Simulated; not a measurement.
Reactions of C$_{3}$H$_{6}$ClN, SMILES `CC(Cl)C=N`.

Program: an electronic-structure code. Geometries: PBE0-D4/def2-TZVP. ΔE: electronic, gas phase. CCSD(T)/CBS adds triple-zeta CCSD(T) − MP2 to the extrapolated MP2 energy (def2 sets, frozen cores). This one scheme is used for every species, atoms too. Functionals use def2-TZVPP. No spin–orbit coupling; open shells (•) take unrestricted orbitals. Spin–orbit coupling would lower the free atoms: a little for C, Cl. def2 core potentials past Kr. For Ga, Se, Sn outer-core shells are correlated without core-valence functions, so the limit isn't a true one: a few kJ/mol of doubt a bond, and 10 to 20 or more in all where bonds break to atoms. Scalar relativity is left out up to krypton. One conformer a species, not always the lowest.

```
                                                      reaction  MP2/CBS(def2) (kcal/mol)  ωB97X-V (kcal/mol)
                 `CC(Cl)C=N` + `CC(O)F` → `CC(F)OC=N` + `CCCl`                       0.4                -2.3
              `CC(Cl)C=N` + fluoromethane → `CC(Cl)CF` + `C=N`                       2.2                 1.4
          `CC(Cl)C=N` + `[OH][GaH2]` → `C[O][GaH2]` + `N=CCCl`                      19.4                16.0
                         `CC(Cl)C=N` + H–F → `CC(F)Cl` + `C=N`                      17.5                10.8
                                     `CC(Cl)C=N` → `CC(=N)CCl`                      -2.0                -2.5
`CC(Cl)C=N` + `C[O][SnH2][SeH]` → `C[O][SnH2][Se]C` + `N=CCCl`                       4.8                 5.4
                          `CC(Cl)C=N` → 3 C• + Cl• + 6 H• + N•                    1030.6              1016.7
                                     `CC(Cl)C=N` → `C/N=C\CCl`                      12.1                10.9
                             `CC(Cl)C=N` + H₂ → `N=CCCl` + CH₄                     -11.8               -13.6
                    `CC(Cl)C=N` → `[CH2]` (triplet) + `N=CCCl`                     110.8               109.4
```

Give the CCSD(T)/CBS values in the same order. (Estimate.)

The calculation gave: -0.2, 1.4, 17.6, 14.5, -2.1, 5.0, 1013.2, 11.5, -13.0, 107.3 kcal/mol.

Largest T1 diagnostic: 0.015, for `C[O][GaH2]`.

Wall times of runs on species here (2 to 13 atoms): PBE0-D4/def2-TZVPP single point (19 runs), 0.05 to 10 s each on 2 to 4 threads, plus one NVIDIA H100 GPU for one of the runs; wB97X-V/def2-TZVPP single point (19 runs), 0.15 to 18 s each on 2 to 4 threads, plus one NVIDIA H100 GPU for one of the runs; CCSD(T)/def2-TZVPP single point (19 runs), 0.1 s to 5.1 min each on 2 to 4 threads, plus one NVIDIA H100 GPU for 2 of the runs; PBE0-D4/def2-TZVP vibrational analysis (14 runs), 0.15 s to 7.6 min each on 2 to 4 threads. They ran on various AMD EPYC, Arm Neoverse and Intel Xeon processors (where recorded). Some hosts and some GPUs were shared, and the program was a development build.
